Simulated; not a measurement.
Reactions of CH₅FOSi₂ (`O=C[SiH2][SiH2]F`).

Calculated with an electronic-structure code (gas phase, PBE0-D4/def2-TZVP geometries, no zero-point term in ΔE). CBS: MP2 limit from def2 TZ/QZ plus the TZ coupled-cluster correction, frozen cores. This one scheme is used for every species. Elements past krypton have def2 core potentials. For Sn outer-core shells are correlated without core-valence functions, which leaves a few kJ/mol of doubt a bond. Each species was taken in one conformer, which may not be the lowest.

| reaction | CCSD/CBS(def2) (kcal/mol) |
| --- | --- |
| `O=C[SiH2][SiH2]F` + BH₃ → `B[SiH2]C=O` + `F[SiH3]` | 2.3 |
| `O=C[SiH2][SiH2]F` → `O=C[SiH](F)[SiH3]` | -0.7 |
| `O=C[SiH2][SiH2]F` → `FC1O[SiH2][SiH2]1` | 21.0 |
| `O=C[SiH2][SiH2]F` + `[CH3][SnH2][SiH2]O` → `O[SiH2][SiH2][SiH2]F` + `[CH3][SnH2][CH]=O` | 5.2 |

Give the CCSD(T)/CBS values in the same order. (Best estimate.)

The calculation gave: 2.4, -0.8, 20.5, 4.8 kcal/mol.

Largest T1 diagnostic: 0.016, for `B[SiH2]C=O`.

Wall-clock times of runs on species here: PBE0-D4/def2-TZVP relaxation (9 runs), 2 s to 2.4 min each. They ran on 2 to 4 threads of various Arm Neoverse and Intel Xeon processors (where recorded). Some shared hosts; development build.
